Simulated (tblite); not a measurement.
Input of a run (GFN2-xTB geometry optimisation, gas phase (tblite 0.8.0)), started from a force field or distance geometry:
```
{"job": {"kind": "relax", "xc": "GFN2-xTB", "basis": "xTB"}, "charge": 0, "multiplicity": 1}
C     -1.831800     2.308000    -0.436500
S     -0.293100     1.480100    -0.009000
C     -0.565200    -0.270800    -0.303100
Si    -2.163300    -0.926600    -0.943300
C      0.402600    -1.170600    -0.068900
Si     2.056400    -0.619800     0.559400
P      3.668700    -1.095800    -0.882600
H     -1.734100     3.364600    -0.041900
H     -1.974100     2.300200    -1.534000
H     -2.689200     1.791800     0.023300
H     -2.393400    -2.328000    -0.511500
H     -3.251200    -0.133300    -0.363100
H     -2.293200    -0.846800    -2.389900
H      0.212200    -2.237500    -0.274300
H      2.024700     0.842300     0.803400
H      2.283800    -1.299900     1.857700
H      3.624100    -0.056900    -1.889500
H      4.907400    -1.094600    -0.137600
```

Output (eV, eV/Å):
```
step      E/eV     max force
  0    -576.19303    1.554
  1    -576.37565    1.303
  2    -576.60325    1.082
  3    -576.72516    0.999
  4    -576.84603    0.697
  5    -576.87200    0.343
  6    -576.88612    0.356
  7    -576.89610    0.344
  8    -576.91027    0.325
  9    -576.92063    0.253
 10    -576.92862    0.181
 11    -576.93563    0.211
 12    -576.94503    0.250
 13    -576.95421    0.225
 14    -576.95973    0.152
 15    -576.96205    0.106
 16    -576.96312    0.092
 17    -576.96427    0.118
 18    -576.96592    0.134
 19    -576.96771    0.128
 20    -576.96961    0.119
 21    -576.97195    0.128
 22    -576.97508    0.145
 23    -576.97849    0.136
 24    -576.98118    0.121
 25    -576.98294    0.092
 26    -576.98456    0.087
 27    -576.98690    0.121
 28    -576.98974    0.126
 29    -576.99204    0.117
 30    -576.99352    0.085
 31    -576.99456    0.072
 32    -576.99544    0.083
 33    -576.99630    0.090
 34    -576.99715    0.081
 35    -576.99818    0.072
 36    -576.99964    0.107
 37    -577.00130    0.097
 38    -577.00263    0.078
 39    -577.00354    0.077
 40    -577.00422    0.065
 41    -577.00484    0.061
 42    -577.00538    0.052
 43    -577.00577    0.052
 44    -577.00612    0.049
 45    -577.00660    0.069
 46    -577.00733    0.067
 47    -577.00802    0.061
 48    -577.00843    0.044
 49    -577.00873    0.041
 50    -577.00907    0.047
 51    -577.00958    0.073
 52    -577.01021    0.089
 53    -577.01076    0.065
 54    -577.01109    0.032
 55    -577.01127    0.032
 56    -577.01143    0.032
 57    -577.01166    0.048
 58    -577.01196    0.065
 59    -577.01229    0.062
 60    -577.01260    0.040
 61    -577.01286    0.041
 62    -577.01313    0.045
 63    -577.01344    0.066
 64    -577.01379    0.068
 65    -577.01418    0.067
 66    -577.01454    0.058
 67    -577.01480    0.030
 68    -577.01498    0.037
 69    -577.01513    0.037
 70    -577.01533    0.048
 71    -577.01554    0.040
 72    -577.01570    0.025
 73    -577.01582    0.028
 74    -577.01594    0.027
 75    -577.01612    0.031
 76    -577.01631    0.025
 77    -577.01644    0.027
 78    -577.01652    0.027
 79    -577.01660    0.024
 80    -577.01672    0.028
 81    -577.01690    0.037
 82    -577.01710    0.033
 83    -577.01725    0.026
 84    -577.01738    0.028
 85    -577.01755    0.035
 86    -577.01786    0.066
 87    -577.01833    0.082
 88    -577.01878    0.075
 89    -577.01904    0.039
 90    -577.01922    0.031
 91    -577.01937    0.045
 92    -577.01965    0.059
 93    -577.01998    0.053
 94    -577.02017    0.033
 95    -577.02032    0.024
 96    -577.02049    0.033
 97    -577.02070    0.042
 98    -577.02092    0.035
 99    -577.02107    0.031
100    -577.02116    0.020
101    -577.02121    0.020
102    -577.02127    0.018
103    -577.02132    0.016
104    -577.02140    0.019
105    -577.02146    0.018
106    -577.02150    0.013
107    -577.02153    0.011
108    -577.02155    0.013
109    -577.02159    0.017
110    -577.02163    0.019
111    -577.02168    0.016
112    -577.02174    0.022
113    -577.02182    0.028
114    -577.02198    0.034
115    -577.02230    0.045
116    -577.02291    0.061
117    -577.02379    0.065
118    -577.02474    0.067
119    -577.02447    0.162
120    -577.02432    0.169
121    -577.02583    0.071
122    -577.02635    0.064
123    -577.02705    0.074
124    -577.02746    0.134
125    -577.02853    0.046
126    -577.02941    0.052
127    -577.03073    0.058
128    -577.03116    0.063
129    -577.03177    0.092
130    -577.03276    0.115
131    -577.03430    0.092
132    -577.03570    0.076
133    -577.03672    0.063
134    -577.03720    0.109
135    -577.03808    0.061
136    -577.03875    0.054
137    -577.03994    0.070
138    -577.04106    0.076
139    -577.04242    0.107
140    -577.04384    0.113
141    -577.04524    0.082
142    -577.04623    0.071
143    -577.04712    0.064
144    -577.04790    0.065
145    -577.04868    0.063
146    -577.04950    0.067
147    -577.05060    0.054
148    -577.05123    0.043
149    -577.05151    0.040
150    -577.05174    0.042
151    -577.05207    0.041
152    -577.05242    0.036
153    -577.05275    0.036
154    -577.05305    0.038
155    -577.05330    0.037
156    -577.05350    0.032
157    -577.05369    0.028
158    -577.05387    0.039
159    -577.05408    0.048
160    -577.05434    0.038
161    -577.05468    0.037
162    -577.05498    0.035
163    -577.05532    0.047
164    -577.05569    0.058
165    -577.05611    0.065
166    -577.05666    0.066
167    -577.05748    0.073
168    -577.05843    0.077
169    -577.05908    0.070
170    -577.05935    0.058
171    -577.05980    0.036
172    -577.06006    0.044
173    -577.06046    0.049
174    -577.06082    0.051
175    -577.06129    0.053
176    -577.06170    0.051
177    -577.06218    0.049
178    -577.06263    0.053
179    -577.06304    0.034
180    -577.06334    0.033
181    -577.06354    0.028
182    -577.06369    0.033
183    -577.06382    0.025
184    -577.06398    0.027
185    -577.06416    0.043
186    -577.06440    0.049
187    -577.06466    0.041
188    -577.06493    0.043
189    -577.06520    0.041
190    -577.06551    0.050
191    -577.06588    0.052
192    -577.06637    0.068
193    -577.06693    0.067
194    -577.06758    0.061
195    -577.06822    0.051
196    -577.06882    0.038
197    -577.06918    0.049
198    -577.06970    0.065
199    -577.07034    0.066
200    -577.07080    0.047
201    -577.07117    0.052
202    -577.07152    0.043
203    -577.07176    0.038
204    -577.07198    0.030
205    -577.07217    0.027
206    -577.07235    0.033
207    -577.07248    0.025
208    -577.07260    0.032
209    -577.07273    0.028
210    -577.07287    0.025
211    -577.07302    0.024
212    -577.07318    0.027
213    -577.07339    0.034
214    -577.07371    0.042
215    -577.07409    0.052
216    -577.07445    0.051
217    -577.07473    0.044
218    -577.07500    0.043
219    -577.07530    0.043
220    -577.07570    0.047
221    -577.07609    0.045
222    -577.07648    0.046
223    -577.07688    0.053
224    -577.07731    0.048
225    -577.07770    0.050
226    -577.07803    0.046
227    -577.07826    0.059
228    -577.07853    0.035
229    -577.07878    0.027
230    -577.07900    0.031
231    -577.07912    0.024
232    -577.07924    0.025
233    -577.07935    0.036
234    -577.07943    0.025
235    -577.07951    0.019
236    -577.07958    0.020
237    -577.07965    0.018
238    -577.07969    0.018
239    -577.07975    0.017
240    -577.07981    0.017
241    -577.07985    0.014
242    -577.07988    0.012
243    -577.07990    0.012
244    -577.07991    0.007
```

**Question.** Summarise the run.

**Answer.** The energy falls by 20.5 kcal/mol over 244 L-BFGS steps, the largest force on an atom goes from 1.55 to 0.007 eV/Å, and the atoms move by 0.790 Å rms after alignment. Among the bonds, P7–H17 and P7–H18 change most and about equally (-0.066 Å). Bonds longer at the end by more than 0.005 Å: 5 of 17; shorter: 10. Among the angles that change most is H17–P7–H18, from 112.6° to 92.4°. Among the dihedrals that turn most is C3–C5–Si6–P7, from -118° to 179°. The energy rose by more than 1e-5 eV at steps 119 and 120. The first step brought 21 % of the lowering.

**Question.** What are the final bond lengths?

**Answer.** C1–S2 1.823 Å, S2–C3 1.765 Å, C3–Si4 1.896 Å, C3=C5 1.339 Å, C5–Si6 1.877 Å, Si6–P7 2.246 Å, C1–H8 1.086 Å, C1–H9 1.085 Å, C1–H10 1.085 Å, Si4–H11 1.460 Å, Si4–H12 1.464 Å, Si4–H13 1.466 Å, C5–H14 1.084 Å, Si6–H15 1.471 Å, Si6–H16 1.468 Å, P7–H17 1.381 Å, P7–H18 1.379 Å. Numbering counts from 1 in the input's order; the species is `[SiH2](/C=C(/[SiH3])SC)P`.

On Intel Xeon Platinum 8488C, one thread, no GPU (shared host), this took 2.4 s of wall time.

Its GFN2-xTB frequencies are all real (lowest 29 cm⁻¹). The numbers are those of one conformer. 3 starts were optimised and ended at 0.00, 0.78 and 1.90 kcal/mol (GFN2-xTB); the lowest of these is shown.

All values are computed, not measured.
